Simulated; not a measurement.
Reactions of `B[N]([GeH3])C=C`.

Program: an electronic-structure code. Geometries: PBE0-D4/def2-TZVP. ΔE: electronic, gas phase. CCSD(T)/CBS is the MP2 limit (def2-TZVPP, def2-QZVPP) plus CCSD(T) − MP2 in def2-TZVPP, frozen cores. This one scheme is used for every species. Functionals use def2-TZVPP. For Ge, Se outer-core shells are correlated without core-valence functions, which leaves a few kJ/mol of doubt a bond. Scalar relativity is left out up to krypton. One conformer a species, not always the lowest.

```tsv
reaction	CCSD(T)/CBS(def2) (kJ/mol)
`B[N]([GeH3])C=C` + `BO` → `BOB` + `C=C[NH][GeH3]`	42
`B[N]([GeH3])C=C` + NH₃ → `[NH2][GeH3]` + `BNC=C`	?
`B[N]([GeH3])C=C` + `C[SeH]` → `B[Se]C` + `C=C[NH][GeH3]`	?
`B[N]([GeH3])C=C` + `BS` → `BSB` + `C=C[NH][GeH3]`	82
`B[N]([GeH3])C=C` + `N=CF` → `N=[C](F)[GeH3]` + `BNC=C`	19
`B[N]([GeH3])C=C` + `OB(O)O` → `OB(O)[O][GeH3]` + `BNC=C`	-27
`B[N]([GeH3])C=C` + `CC=O` → `BCC=O` + `C=C[NH][GeH3]`	144
`B[N]([GeH3])C=C` + `NB(O)F` → `NB(F)[O][GeH3]` + `BNC=C`	?
`B[N]([GeH3])C=C` + `CO[SiH2]N` → `CO[SiH2][NH][GeH3]` + `BNC=C`	-6
`B[N]([GeH3])C=C` + `CCNC(C)(C)C` → `BN(CC)C(C)(C)C` + `C=C[NH][GeH3]`	-4
```

**Question.** Fill in the missing values. (Best estimate.)

**Answer.** The program gave: `B[N]([GeH3])C=C` + NH₃ → `[NH2][GeH3]` + `BNC=C`: +6.5 kJ/mol; `B[N]([GeH3])C=C` + `C[SeH]` → `B[Se]C` + `C=C[NH][GeH3]`: +47.8 kJ/mol; `B[N]([GeH3])C=C` + `NB(O)F` → `NB(F)[O][GeH3]` + `BNC=C`: -34.0 kJ/mol.

Largest T1 diagnostic: 0.015, for `BS`.

Wall times of runs on species here (4 to 24 atoms): PBE0-D4/def2-TZVPP single point (23 runs), 0.46 to 15 s each on 2 to 4 threads, plus one NVIDIA H100 GPU for 4 of the runs; PBE0-D4/def2-TZVP vibrational analysis (16 runs), 7.5 s to 3.3 min each on 2 to 4 threads. They ran on various AMD EPYC, Arm Neoverse and Intel Xeon processors (where recorded). Some hosts and some GPUs were shared with other jobs. The program was a development build.
